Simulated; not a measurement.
Input (r2SCAN0/def2-TZVPD):

Input:
```yaml
crystal:
  periodic: [false, false, false]
  atoms:
    - {symbol: Se, position_ang: [-0.00000000, -0.00000000, -0.04223725]}
    - {symbol: H, position_ang: [0.00000000, 0.00000000, 1.43606650]}
basis:
  gaussian:
    orbitals: def2-TZVPD
hamiltonian:
  xc: {name: r2SCAN0}
total_charge: -1
output: {forces: true}
```

End of the output:

```
integrals: 0.01 GiB planned
504 factors; their error is unknown
mean field: 0.16 GiB planned
mean field evaluation 1: about -65365.7852 eV, gradient 2.0e1 eV
mean field evaluation 2: about -65365.7365 eV, gradient 2.2e1 eV
mean field evaluation 4: about -65366.3046 eV, gradient 3.2e-1 eV
mean field evaluation 8: about -65366.5975 eV, gradient 6.3e-3 eV
mean field -65366.59752999 eV, -2402.1781521559 hartree, gradient 1.2e-5 eV, S^2 0.000000; 0 other end points of the search recorded, 0 dependent functions left out
the calculation of the forces begins
reference -65366.59754043 eV, -2402.1781525396 hartree; 18, 18 occupied and 48, 48 virtual orbitals, 504 factors
Total energy: -65366.59754043 eV, -2402.1781525396 hartree
Atom 0 at    -0.000000    -0.000000    -0.042237 Å, force     0.000000     0.000000     0.282473 eV/Å
Atom 1 at     0.000000     0.000000     1.436066 Å, force    -0.000000    -0.000000    -0.282473 eV/Å
Dipole moment:    -0.000000     0.000000     0.030638 e Å
```
